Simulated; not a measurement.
Relaxation path of H11Si5 (intended: SMILES [SiH2][Si]([SiH3])([SiH3])[SiH3]) (every atom displaced at random, sigma 0.20 A). Method: PBE0/def2-TZVP, unrestricted.

SMILES: [Si]([SiH2])([SiH3])([SiH3])[SiH3]
```xyz
16

Si    -1.5237    -0.4044     1.9398
Si    -0.4314     0.1413     0.1508
Si     0.0821     1.9497    -1.0574
Si    -1.4346    -1.2627    -1.3616
Si     2.2539    -0.9587     0.6939
H     -0.8787     0.6180     3.5427
H     -2.7651    -0.2779     2.3384
H      0.5863     3.2128     0.2609
H      0.7561     2.2164    -1.6994
H     -1.3135     2.2827    -0.6194
H     -0.1414    -1.3951    -2.5611
H     -1.3038    -2.5186    -0.8798
H     -1.9236    -0.7829    -2.0493
H      2.5216    -0.9177     1.7845
H      2.4886    -1.8454    -0.2064
H      3.0272    -0.0574    -0.2766
```
Charge 0, spin multiplicity 2.

Energy above the end point at the optimiser's evaluations (trial steps that it rejected included):

```
evaluation | kcal/mol
        1 | ############################## 484.95
        2 | ######### 141.51
        3 | # 23.10
        4 |  3.26
        5 |  1.11
        7 |  0.43
        8 |  0.27
        9 |  0.32
       10 |  0.22
       11 |  0.17
       12 |  0.13
       13 |  0.08
       14 |  0.05
       15 |  0.02
       16 |  0.01
       18 |  0.01
       19 |  0.00
       20 |  0.00
       21 |  0.00
       22 |  0.00
```

Distances along the way (Å):

| evaluation | Si2–Si5 | Si3–H9 | Si1–H6 |
|---|---|---|---|
| 1 | 2.95 | 0.97 | 2.01 |
| 5 | 2.35 | 1.49 | 1.49 |
| 9 | 2.34 | 1.49 | 1.49 |
| 13 | 2.34 | 1.49 | 1.49 |
| 17 | 2.34 | 1.49 | 1.49 |
| 22 | 2.34 | 1.49 | 1.49 |

Outcome: the intended bonds are there; minimum (Cs). <S²> = 0.75.
